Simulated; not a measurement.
The numbers below are computed, except where a source is named.
All-electron atom: the thorium ion Th17+ in [Xe] 4f14 5d5 (the NIST ground configuration).

Code: a radial shooting solver on a logarithmic mesh with Libxc functionals. Model: Dirac Kohn-Sham, LDA (Slater exchange, VWN5 correlation), spin-unpolarised, spherical densities, point nucleus; open shells fill j = l - 1/2 first.

Energy parts (Ry):
| part | energy |
|---|---|
| total | -52858.8996 |
| kinetic | 64133.2351 |
| electron-nucleus | -134131.7153 |
| Hartree | 18006.7318 |
| exchange-correlation | -867.1512 |

Orbitals (lengths in bohr, moments of r in powers of bohr; r(max) is where P^2 peaks):
| orbital | occ. | eigenvalue (Ry) | r(max) | <r^2> | small-component weight |
|---|---|---|---|---|---|
| 1s1/2 | 2 | -8089.804 | 0.008442 | 0.0002783 | 1.21e-01 |
| 2s1/2 | 2 | -1518.313 | 0.05019 | 0.004117 | 2.84e-02 |
| 2p1/2 | 2 | -1464.028 | 0.03601 | 0.002850 | 2.85e-02 |
| 2p3/2 | 4 | -1211.794 | 0.04470 | 0.004018 | 2.43e-02 |
| 3s1/2 | 2 | -398.2392 | 0.1415 | 0.02662 | 9.72e-03 |
| 3p1/2 | 2 | -373.6039 | 0.1312 | 0.02397 | 9.67e-03 |
| 3p3/2 | 4 | -315.7939 | 0.1485 | 0.03012 | 8.44e-03 |
| 3d3/2 | 4 | -276.4654 | 0.1143 | 0.02266 | 8.33e-03 |
| 3d5/2 | 6 | -264.5930 | 0.1189 | 0.02430 | 8.02e-03 |
| 4s1/2 | 2 | -117.5285 | 0.3152 | 0.1239 | 3.51e-03 |
| 4p1/2 | 2 | -106.5119 | 0.3113 | 0.1238 | 3.41e-03 |
| 4p3/2 | 4 | -91.52172 | 0.3452 | 0.1518 | 2.93e-03 |
| 4d3/2 | 4 | -73.87206 | 0.3331 | 0.1517 | 2.73e-03 |
| 4d5/2 | 6 | -71.08903 | 0.3429 | 0.1606 | 2.61e-03 |
| 4f5/2 | 6 | -47.90493 | 0.2925 | 0.1551 | 2.28e-03 |
| 4f7/2 | 8 | -47.18854 | 0.2968 | 0.1595 | 2.23e-03 |
| 5s1/2 | 2 | -43.05490 | 0.6522 | 0.5146 | 1.17e-03 |
| 5p1/2 | 2 | -38.71716 | 0.6703 | 0.5529 | 1.09e-03 |
| 5p3/2 | 4 | -34.90865 | 0.7361 | 0.6601 | 9.52e-04 |
| 5d3/2 | 4 | -28.30448 | 0.7855 | 0.7772 | 8.09e-04 |
| 5d5/2 | 1 | -27.66559 | 0.8051 | 0.8128 | 7.81e-04 |

The highest occupied level is 5d5/2 at -376.41 eV. Summed over all electrons, <r^2> = 14.07 bohr^2, which gives a Langevin (diamagnetic) susceptibility term of -11.1 x 10^-6 cm^3/mol. The density falls to 0.001 e/bohr^3 at r = 1.90 bohr. For comparison, the ionisation energy in NIST's Atomic Spectra Database is 389 eV (theoretical). In exact Kohn-Sham theory the highest level is minus the ionisation energy, but local and semilocal functionals leave it too shallow, through self-interaction and a potential that decays too fast; potentials with the right tail come closer.

Run on one thread of a shared host, so times are rough (Intel(R) Xeon(R) Platinum 8259CL CPU @ 2.50GHz): 0.24 s of CPU time, 0.24 s wall, 15 iterations on 2476 mesh points.

Beside tabulated values, note that spin-unpolarised runs miss the spin-polarisation part of the exchange energy of open shells.
